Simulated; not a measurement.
AlBrFH2ISi. Charge 0, multiplicity 1. I: def2 effective core potential. The bonds changed during the relaxation, so this is another structure than the one it started from.

Z-matrix (Å, degrees):
```
Si
Al 1 2.422
Br 1 2.412 2 65.3
F 1 1.593 2 124.5 3 89.6
I 1 2.427 2 129.4 3 -91.8
H 2 1.577 1 115.3 3 95.5
H 2 1.577 1 115.5 3 -95.2
```

(1) What are the harmonic wavenumbers in cm⁻¹ at PBE0-D4/def2-TZVP (finite differences of forces, unscaled)? (Best estimate.)

(2) Is this a minimum?

(3) Give the ideal-gas thermochemistry at 298.15 K and 1 bar (rigid rotor, harmonic oscillator; point group C1, symmetry number 1).

(4) And at 400, 500, 600, 800 and 1000 K?

(5) Rotational constants (cm⁻¹)?

## Answers

(1) The calculation gave: 72, 81, 113, 169, 197, 277, 310, 364, 399, 489, 580, 712, 896, 1946, 1970.

(2) Yes, all 15 modes are real.

(3) Zero-point energy 51.3 kJ/mol; H(298) − E = 75.7 kJ/mol; entropy 402.6 J/(mol·K), of which translation 179.3, rotation 129.7, vibration 93.6; G(298) − E = -44.3 kJ/mol. Modes under 100 cm⁻¹ are hindered rotations or soft bends, so the harmonic entropy is rough.

(4) 
```
T (K)  H − E (kJ/mol)  S (J/mol/K)  G − E (kJ/mol)
  400            88.0        438.0           -87.2
  500           100.9        466.7          -132.5
  600           114.3        491.1          -180.4
  800           142.2        531.2          -282.8
 1000           171.2        563.6          -392.4
```

(5) 0.05829, 0.01685, 0.01604.

Wall times of runs on this molecule (7 atoms): PBE0-D4/def2-TZVP relaxation, 74 s; PBE0-D4/def2-TZVP vibrational analysis, 3.2 min. They ran on 4 threads (processor not recorded). The program was a development build.
